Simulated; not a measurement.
Fr34+, 53 electrons, occupied as [Kr] 4d10 4f7. Calculated with a radial shooting solver on a logarithmic mesh with Libxc functionals: Dirac Kohn-Sham, BLYP, spin-unpolarised, spherical densities, point nucleus; open shells fill j = l - 1/2 first.

Radial electron density D(r) = 4 pi r^2 rho(r):

| r (bohr) | D(r) (e/bohr) |
|---|---|
| 0.001845 | 38.38 |
| 0.002403 | 52.33 |
| 0.003104 | 68.73 |
| 0.004009 | 87.16 |
| 0.005179 | 105.7 |
| 0.006744 | 121.6 |
| 0.008711 | 130.2 |
| 0.01125 | 129.7 |
| 0.01465 | 121.7 |
| 0.01893 | 115.4 |
| 0.02445 | 121.2 |
| 0.03158 | 142.1 |
| 0.04113 | 163.3 |
| 0.05312 | 160.9 |
| 0.06862 | 139.7 |
| 0.08936 | 135.2 |
| 0.1154 | 154.1 |
| 0.1491 | 144.5 |
| 0.1926 | 98.80 |
| 0.2508 | 83.34 |
| 0.324 | 93.13 |
| 0.4185 | 66.30 |
| 0.5449 | 22.51 |
| 0.7039 | 3.495 |
| 0.9093 | 0.2131 |
| 1.175 | 0.004295 |

D(r) has 4 maxima, at r = 0.00974, 0.0456, 0.126, 0.316 bohr, and minima at 0.0195, 0.0812, 0.235 bohr, inside which lie 2.05, 11.03, 30.06 electrons.

Timing: the run behind this took 0.18 s of wall time on one thread (processor not recorded).
